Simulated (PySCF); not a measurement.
Some computed properties have been withheld. Give your best values.

C5H14Si2.
Cartesian coordinates in Å at the GFN2-xTB level; atoms count from 1:
```
atom  x, y, z in Å
C1     1.2192    1.9645   -0.4684
C2     1.0715    0.6702   -0.1991
Si3    2.5936   -0.4436   -0.0663
Si4   -0.6535   -0.0947    0.0583
C5    -0.9157   -1.4643   -1.2438
C6    -0.7323   -0.8517    1.8078
C7    -2.0309    1.2130   -0.1213
H8     0.3820    2.6413   -0.5534
H9     2.1893    2.4178   -0.6173
H10    2.5094   -1.5126   -1.0663
H11    3.8086    0.3428   -0.2981
H12    2.6502   -1.0422    1.2710
H13   -1.9077   -1.8995   -1.1683
H14   -0.1943   -2.2653   -1.1171
H15   -0.8027   -1.0767   -2.2518
H16   -0.0128   -1.6569    1.9168
H17   -0.5123   -0.1097    2.5694
H18   -1.7161   -1.2589    2.0210
H19   -1.9200    2.0088    0.6086
H20   -3.0114    0.7704    0.0263
H21   -2.0230    1.6642   -1.1085
```

```tsv
property	level	value
point group of the GFN2-xTB geometry	GFN2-xTB	Cs
rotational constants A, B, C of the GFN2-xTB geometry	GFN2-xTB	2.146, 1.173, 1.019 GHz
dipole moment	PBE0/pcSseg-1	?
HOMO energy	PBE0/pcSseg-1	-7.78 eV
LUMO energy	PBE0/pcSseg-1	?
13C chemical shifts (computed TMS as zero) by class	GIAO PBE0/pcSseg-1	155.7 (C2), 150.9 (C1), -0.8 (C5/C6/C7) ppm
1H chemical shifts (computed TMS as zero) by class	GIAO PBE0/pcSseg-1	?
isotropic shieldings of nuclei other than C and H, by class	GIAO PBE0/pcSseg-1	?
```

Electronic properties: PySCF, gas phase, density fitting. NMR classes are plain means over equivalent atoms (diastereotopic ones count apart unless rotation or inversion swaps them), as if these changed places fast; in this geometry the members of some classes differ.

(1) The 1H chemical shifts (computed TMS as zero) by class?

(2) The LUMO energy?

(3) What are the isotropic shieldings of nuclei other than C and H, by class?

(4) Give the dipole moment.

Results:

(1) 6.76 (H9), 6.54 (H8), 4.24 (H10/H11/H12), 0.15 (H13/H14/H15/H16/H17/H18/H19/H20/H21) ppm.

(2) -0.45 eV.

(3) 351 (Si4), 417 (Si3) ppm.

(4) 0.75 D.

The rotational constants make it an asymmetric top with κ = (2B − A − C)/(A − C) = -0.73, nearer the prolate limit (−1). In atomic units the dipole is 0.30 e·bohr (1 au = 2.5417 D). With B = h/(8π²I), that is 505.379 GHz u Å² over I, the principal moments of inertia are 235.5, 430.9 and 496.0 u Å² (most abundant isotopes). A dipole of 0.75 D is allowed in Cs, and pure rotational transitions are dipole-allowed.

The PBE0/pcSseg-1 NMR shielding run behind this (21 atoms in its input) took 64 s on one thread of Arm Neoverse N1, with a peak memory of 0.93 GiB. The host was shared with other jobs, which can slow a run.
